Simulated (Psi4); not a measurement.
Psi4 was given this input:
```
memory 2 GB

molecule mol {
0 2
C    -2.150676    0.743504    0.151588
C    -1.059862    0.084257   -0.575047
C    -0.611038   -1.281564    0.062433
O     0.719859   -1.053799    0.455595
C     1.120418    0.184450    0.105027
O     2.200973    0.621093    0.316026
O     0.137886    0.850479   -0.515300
H    -1.923801    1.400522    0.966900
H    -3.167631    0.573783   -0.135743
H    -1.319826   -0.061935   -1.631342
H    -1.209323   -1.534382    0.942044
H    -0.642221   -2.104057   -0.656431
}

set {
  basis 6-31g
  reference uks
}

energy('m06-2x')
print_variables()
```

Task: Predict the total energy from Psi4 1.11 with M06-2X/6-31G.

Result: -761.478620 Ry

Task: Predict the nuclear repulsion energy from M06-2X/6-31G.

Result: 310.9080 Eh

Task: Estimate the number of basis functions that M06-2X/6-31G returns for this input.

Result: 73

Task: Give the dipole moment at the level M06-2X/6-31G.

Result: 6.05 D

These values belong to the state on which the SCF converged, which isn't shown to be the lowest.
